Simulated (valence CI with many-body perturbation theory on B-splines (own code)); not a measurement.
**Which ion has this spectrum?**

A relativistic CI+MBPT calculation for an atom or ion with 65 electrons gives these levels (eV):

| J | Parity | E | g |
| --- | --- | --- | --- |
| 3/2 | odd | 0.00 | 1.35 |
| 3/2 | odd | 118.00 | 1.46 |
| 5/2 | odd | 121.79 | 1.20 |
| 1/2 | odd | 126.74 | 0.66 |
| 3/2 | even | 129.82 | 0.79 |
| 5/2 | even | 156.28 | 1.21 |
| 5/2 | even | 202.64 | 1.47 |
| 1/2 | even | 213.23 | 2.06 |
| 3/2 | even | 214.18 | 1.18 |

The energies are calculated, and their last digits are not significant.

Problem. Which is it?
A. Lr38+
B. Md36+
C. Es34+
D. Fm35+

Solution. D. Fm35+, ground level (5s^2 5p1/2^2 5p3/2) J=3/2.

Timing: the calculation behind this took 2.9 min of wall time on one thread of Intel Xeon Platinum 8259CL (Skylake/Cascade Lake). The host was shared, so the time is rough.
